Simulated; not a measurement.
Cost and result up the ladder for GaH2(nPr) (C3H9Ga) (13 atoms). Total charge 0; singlet. Geometry: PBE0-D4/def2-SVP.

```xyz
13

C     0.703    0.081    0.436
C    -0.574   -0.049   -0.403
C    -0.375    0.333   -1.865
Ga    0.417   -0.431    2.326
H     0.048    0.652    3.412
H     0.500   -1.944    2.765
H     1.492   -0.560    0.006
H     1.073    1.119    0.390
H    -1.374    0.583    0.025
H    -0.956   -1.085   -0.353
H     0.386   -0.307   -2.339
H    -1.307    0.233   -2.444
H    -0.032    1.376   -1.957
```

The program on 2 threads of Intel Xeon Platinum 8488C on a shared host. Times are rough, and most runs start from the orbitals of an earlier one. ωB97M-V/def2-TZVP serves as the yardstick here, not as an exact answer. Differences are given only for rows in sets of like size (and for xTB, whose basis is part of the method), since another set adds its own error. Binding counts from free atoms at the same level (C triplet, Ga doublet, H doublet; other spins of the atoms weren't run), without zero-point energy or a counterpoise term.

Correlated methods freeze 12 core orbitals; core or outer-core shells of Ga are correlated, in sets that lack core-valence functions. The rows differ in basis, and correlated rows in double-zeta sets carry the largest basis error. Another isomer (singlet) lies 0.82 eV lower at PBE0-D4/def2-TZVP; other spin states weren't run for this one.

Correlated methods converge slowly with the basis, most of all in double-zeta sets.

```tsv
level	functions	wall time
PBE-D4/def2-SVP	119	1.4 s
PBE0-D4/def2-SVP	119	1.8 s
PBE-D4/def2-TZVP (with forces)	195	2.7 s
MP2/def2-TZVP	195	3 s
PBE0-D4/def2-TZVP	195	3.1 s
r2SCAN-D4/def2-TZVP	195	4.1 s
ωB97M-V/def2-TZVP	195	9 s
B97M-V/def2-TZVP	195	10 s
CCSD(T)/def2-SVP	119	11 s
```

Task: Estimate what each level gives for the binding energy per atom (eV).

Result: 
| level | binding energy per atom (eV) | difference from ωB97M-V/def2-TZVP (eV) |
| --- | --- | --- |
| PBE-D4/def2-SVP | 3.67 | – |
| PBE0-D4/def2-SVP | 3.66 | – |
| PBE-D4/def2-TZVP (with forces) | 3.65 | 0.03 |
| MP2/def2-TZVP | 3.52 | -0.10 |
| PBE0-D4/def2-TZVP | 3.63 | 0.01 |
| r2SCAN-D4/def2-TZVP | 3.62 | 0.01 |
| ωB97M-V/def2-TZVP | 3.62 | 0.00 |
| B97M-V/def2-TZVP | 3.63 | 0.01 |
| CCSD(T)/def2-SVP | 3.49 | – |
